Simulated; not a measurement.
Bh+, 106 electrons, occupied as [Rn] 5f14 6d3 7s2 7p1 (not the ground configuration). Calculated with a radial shooting solver on a logarithmic mesh with Libxc functionals: Dirac Kohn-Sham, PBE, spin-unpolarised, spherical densities, finite nucleus; open shells are shared between the two j in proportion to 2j + 1; Fermi nuclear charge, rms radius 5.97 fm (estimated from 0.836 A^(1/3) + 0.57 fm).

Unscreened Slater integrals over Kohn-Sham orbitals (cm^-1). Large and small components are both included.

F0(7p3/2,7p3/2): 50971
F2(7p3/2,7p3/2): 27869
F0(7p3/2,7p1/2): 55674
G2(7p3/2,7p1/2): 26950
F0(7p3/2,6d5/2): 61551
F2(7p3/2,6d5/2): 22247
G1(7p3/2,6d5/2): 11788
G3(7p3/2,6d5/2): 9166.5
F0(7p3/2,7s1/2): 58831
G1(7p3/2,7s1/2): 27307
F0(7p1/2,7p1/2): 62781
F0(7p1/2,6d5/2): 72959
G3(7p1/2,6d5/2): 18111
F0(7p1/2,7s1/2): 68033
G1(7p1/2,7s1/2): 44943
F0(6d5/2,6d5/2): 97599
F2(6d5/2,6d5/2): 51571
F4(6d5/2,6d5/2): 34282
F0(6d5/2,7s1/2): 83234
G2(6d5/2,7s1/2): 32153
F0(7s1/2,7s1/2): 75394

Run time: the run behind this took 0.24 s of wall time on one thread (processor not recorded).
